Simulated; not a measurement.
Consider the formal exchange of groups at the Si–C bond: `BC[SiH](F)Cl` + BH₃ → `B[SiH](F)Cl` + `BC`.

Gas-phase electronic energies from the program, PBE0-D4/def2-TZVP geometries. CCSD(T)/CBS is the MP2 limit (def2-TZVPP, def2-QZVPP) plus CCSD(T) − MP2 in def2-TZVPP, frozen cores. This one scheme is used for every species. One conformer a species, not always the lowest.

```csv
level,ΔE (kJ/mol)
MP2/def2-SVP,47.6
CCSD/def2-SVP,39.1
CCSD(T)/def2-TZVPP,44.9
MP2/CBS(def2),52.4
```

**Question.** What does CCSD(T)/CBS give? (Best estimate.)

**Answer.** The calculation gave: +44.4 kJ/mol. The listed levels differ from it by 3.2, -5.3, 0.5, 8.0 kJ/mol.

Largest T1 diagnostic among the species: 0.011.

From PBE to PBE0 (25 % exact exchange), in def2-TZVPP and without D4, ΔE moves by +5.5 kJ/mol. Leaving LDA and LC-ωPBE aside and taking each functional with its dispersion term where it has one, the values, not all of them listed here, spread over 14.5 kJ/mol, from PBE-D4 to ωB97M-V. LDA lies +5.4 kJ/mol from PBE without D4.

CCSD(T)/CBS has its own doubt, a few kJ/mol and more with outer-core shells, so smaller differences from it don't rank the levels.

Wall times of runs on species here (4 to 10 atoms): CCSD(T)/def2-SVP single point (4 runs), 0.3 to 4.2 s each; PBE0-D4/def2-TZVP vibrational analysis (4 runs), 3.5 s to 1.8 min each. They ran on 2 to 4 threads of Arm Neoverse V2 (where recorded). Some hosts were shared, and the program was a development build.
